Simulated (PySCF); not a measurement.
## Partial charges of RuCp(CO)2(PH2)

Compound: RuCp(CO)2(PH2), C7H7O2PRu (singlet state).
Geometry (PBE0-D3(BJ)/def2-SVP, Å), atoms numbered from 1 in this order:
```xyz
18
C7H7O2PRu angstrom
Ru     0.1170    0.1709   -0.4146
C      0.6291   -0.7300    1.5887
C     -0.7783   -0.8415    1.4169
C     -1.3236    0.4651    1.3043
C     -0.2415    1.4003    1.4333
C      0.9586    0.6668    1.6139
H      1.3249   -1.5570    1.7183
H     -1.3406   -1.7709    1.3373
H     -2.3756    0.7112    1.1740
H     -0.3293    2.4856    1.4133
H      1.9520    1.0891    1.7556
C      1.6546   -0.1361   -1.3987
O      2.6168   -0.3317   -1.9922
C     -0.4795    1.3758   -1.6916
O     -0.8533    2.1395   -2.4621
P     -0.9231   -1.5841   -1.7177
H     -0.8510   -1.0731   -3.0534
H      0.1865   -2.4629   -1.9476
```

Density: PBE0/pcSseg-1 (def2-TZVP on Ru) (PySCF); schemes: Mulliken and ESP-fitted. Geometry: PBE0-D3(BJ)/def2-SVP; no solvent, vibrations or thermal averaging. Atoms past krypton carry effective core potentials; spin–orbit coupling is left out.

Q: Atoms with like bonding are taken together and averaged. Do the Mulliken and ESP-fitted schemes agree on where the charge is highest?

A: All schemes agree: Mulliken C12/C14 (+0.326); ESP-fitted C12/C14 (+0.272).

Q: At which atom do the 2 schemes differ most?

A: At P16: from -0.414 (ESP-fitted) to +0.006 e (Mulliken), 0.420 e apart.

Q: Do the Mulliken and ESP-fitted schemes agree on where the charge is lowest?

A: The schemes don't all agree: Mulliken Ru1 (-0.571); ESP-fitted P16 (-0.414).

Q: Tabulate the Mulliken and ESP-fitted charges.

A: In e; atoms taken as equivalent share a row and are averaged (×n: the atom named and its like, n in all):

| atom | environment | Mulliken | ESP-fitted |
| --- | --- | --- | --- |
| Ru1 | ruthenium bonded to 7 C and P | -0.571 | -0.179 |
| C2 (×5) | carbon bonded to 2 C, Ru and H | -0.057 | -0.121 |
| H7 (×5) | hydrogen on C2 | +0.126 | +0.175 |
| C12/C14 | carbon bonded to O and Ru | +0.326 | +0.272 |
| O13/O15 | oxygen bonded to C | -0.246 | -0.224 |
| P16 | phosphorus bonded to Ru and 2 H | +0.006 | -0.414 |
| H17/H18 | hydrogen on P16 | +0.030 | +0.112 |

Mean size of the charges over all atoms: ESP-fitted 0.190 e, Mulliken 0.151 e. Each set sums to the total charge, 0, to within 0.001 e. The Mulliken scheme gives each basis function's population to the atom it is centred on and halves the overlap population of two atoms between them.

Some averages cover members that differ in this geometry: C2 (×5), ESP-fitted -0.275 to +0.061; C2 (×5), Mulliken -0.100 to +0.009; C12/C14, ESP-fitted +0.223 to +0.321; H7 (×5), ESP-fitted +0.143 to +0.204 e.

Q: How many electrons does the Mulliken scheme count on C6?

A: Its own charge is -0.049 e, so Z − q = 6.049.

Q: Sum the charges by element, for elements with more than one atom.

A: 
| element | atoms | Mulliken | ESP-fitted |
| --- | --- | --- | --- |
| C | 7 | +0.365 | -0.060 |
| H | 7 | +0.692 | +1.102 |
| O | 2 | -0.492 | -0.448 |

Time and hardware: the PBE0/pcSseg-1 Ru:def2-TZVP NMR shielding run behind this (18 atoms in its input) took 4.4 min of wall time on one thread of Intel Xeon at 2.5 GHz, with a peak memory of 1.4 GiB. The host was shared with other jobs, which can slow a run.
